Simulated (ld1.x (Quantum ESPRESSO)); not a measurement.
**Building the ultrasoft potential for californium (PBE, scalar-relativistic).**

- Element: Cf
- Generator: ld1.x (Quantum ESPRESSO) 7.5
- Type: ultrasoft
- Functional: PBE
- Relativity: scalar-relativistic
- Frozen core: [Xe] 4f14 5d10 6s2
- Valence charge: 18
- Reference configuration: 5f10 6p6 6d0 7s1.5 7p0 (charge +0.5)
- Partial waves: 7s (bound): rcut 2.20, rcutus 3.00 bohr; 7s channel at 2.25 Ry: rcut 2.20, rcutus 3.00 bohr; 6p (bound): rcut 2.65, rcutus 3.15 bohr; 7p (bound, empty): rcut 2.65, rcutus 3.15 bohr; 6d (bound, empty): rcut 3.65, rcutus 4.10 bohr; 6d channel at 1.95 Ry: rcut 3.65, rcutus 4.10 bohr; 5f (bound): rcut 1.50, rcutus 1.75 bohr; 5f channel at 1 Ry: rcut 1.50, rcutus 1.75 bohr
- Local potential: all-electron potential smoothed inside 2.70 bohr (lloc = -1)
- Core correction: none
- Augmentation charge: PSQ, radius 1.05 bohr

All-electron outer shells of the reference configuration (PBE, scalar-relativistic, ld1.x):

| shell | level (eV) | outermost node (bohr) | outermost maximum (bohr) |
| --- | --- | --- | --- |
| 5d | -129.59 | 0.39 | 0.71 |
| 6s | -59.48 | 0.69 | 1.18 |
| 6p | -27.32 | 0.79 | 1.44 |
| 5f | -7.23 | 0.38 | 0.87 |
| 7s | -6.57 | 1.56 | 3.21 |
| 6d | -3.45 | 0.94 | 2.32 |
| 7p | -2.88 | 2.03 | 4.66 |

Task: Does the generator finish with these settings?

Result: No. ld1.x (Quantum ESPRESSO) 7.5 stopped with "run_pseudo: Errors in PS-KS equation": the pseudo-atom solver did not find the valence states with the expected number of nodes, which is the usual sign of a ghost state. Before that it printed "Warning: n=1, l=0 expected 0 nodes, found 1".

The run behind this lasted 0.65 s of wall time on one thread (processor not recorded).
